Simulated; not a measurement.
Coupled-cluster diagnostics for Au(CO)Br (AuCBrO).

Geometry of the singlet (r2SCAN-D4/def2-SVP):

Cartesian coordinates in Å:
```
Au -0.255 0.524 -0.265
C 0.501 -1.028 0.521
O 0.954 -1.961 0.993
Br -1.200 2.466 -1.249
```

In the def2 sets Au takes a core potential; there is no spin–orbit coupling. Correlated methods freeze 11 core orbitals; core or outer-core shells of Au, Br are correlated, in sets that lack core-valence functions.

Question: Estimate the CCSD(T) correlation energy, the shares of MP2 and (T), T1 and the reference's ⟨S²⟩ for: charge 0, singlet, own geometry in def2-TZVPP; and the rough time on 4 threads of Arm Neoverse N1 on a shared host.

Answer: 
```csv
state,basis,correlation (eV),MP2 share (%),(T) share (%),T1,⟨S²⟩ (pure),wall time
"charge 0, singlet, own geometry",def2-TZVPP,-34.890,100.1,4.2,0.016,0.00 (0.00),42 s
```
Customary marks for T1 are 0.02 (closed shells), 0.045 (open shells) and about 0.05 (3d metals). T1 stays under 0.02 throughout.
